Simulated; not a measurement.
Program: an electronic-structure code. Geometries: PBE0-D4/def2-TZVP. ΔE: electronic, gas phase. CCSD(T)/CBS is the MP2 limit (def2-TZVPP, def2-QZVPP) plus CCSD(T) − MP2 in def2-TZVPP, frozen cores. This one scheme is used for every species. Functionals use def2-TZVPP. B3LYP here is the variant with VWN-RPA as its local correlation; programs differ in this. For Ge outer-core shells are correlated without core-valence functions, which leaves a few kJ/mol of doubt a bond. Scalar relativity is left out up to krypton. One conformer a species, not always the lowest.

Reaction (ligand exchange at a Ge–C bond): `N#[C][GeH2][SH]` + PH₃ → `[PH2][GeH2][SH]` + `C#N`

(1) Is it downhill or uphill in electronic energy at CCSD(T)/CBS, and by how much? (Estimate.)

(2) What do these levels give: LDA (SPW92), B3LYP-D4, r2SCANh-D4, PBE-QIDH, revPBE, B3LYP, r2SCAN0, MP2/def2-SVP, MP2/def2-TZVPP, HF/def2-QZVPP, MP2/def2-QZVPP, HF/CBS(def2)? (Estimate.)

(3) What do rigid-rotor, harmonic-oscillator terms from PBE0-D4/def2-TZVP frequencies (298.15 K, 1 bar) make of the CCSD(T)/CBS value? (Estimate.)

Largest T1 diagnostic among the species: 0.014.

## Answers

(1) Computed: Downhill: ΔE = -7.0 kJ/mol.

(2) The calculation gave: LDA (SPW92) -13.9, B3LYP-D4 -7.8, r2SCANh-D4 -9.7, PBE-QIDH -5.9, revPBE -10.4, B3LYP -3.7, r2SCAN0 -8.6, MP2/def2-SVP 1.0, MP2/def2-TZVPP -2.0, HF/def2-QZVPP 8.3, MP2/def2-QZVPP -5.6, HF/CBS(def2) 8.3 kJ/mol.

(3) Computed: ΔZPE = +4.8 kJ/mol, ΔH = -2.3 kJ/mol, ΔS = -3 J/(mol·K), ΔG = -1.4 kJ/mol.

The D4 term adds −4.2 kJ/mol with B3LYP and −2.3 kJ/mol with PBE0; it sums over pairs of atoms, weighted by their polarisabilities, and B3LYP, whose exchange is more repulsive, gets the larger term. In def2-TZVPP, CCSD(T) changes the Hartree–Fock value by −9.3 kJ/mol (the triples alone add −1.5 kJ/mol) and MP2 changes it by −10.5 kJ/mol. Leaving LDA and LC-ωPBE aside and taking each functional with its dispersion term where it has one, the values, not all of them listed here, spread over 12.5 kJ/mol, from PBE-D4 to CAM-B3LYP-D4.

Wall-clock times of runs on species here (3 to 8 atoms): PBE-D4/def2-TZVPP single point (4 runs), 0.35 to 3.3 s each; CCSD(T)/def2-SVP single point (4 runs), 0.2 to 4.4 s each; B3LYP-D4/def2-TZVPP single point (4 runs), 0.35 to 7 s each; CCSD(T)/def2-QZVPP single point (2 runs), 3.6 to 10 s each; CCSD(T)/def2-TZVPP single point (4 runs), 0.6 s to 1.7 min each; PBE0-D4/def2-TZVP vibrational analysis (4 runs), 3.6 s to 2.4 min each. They ran on 2 threads of Arm Neoverse V1 or Intel Xeon 6975P-C (where recorded). Some hosts were shared, so the times are rough. The program was a development build.
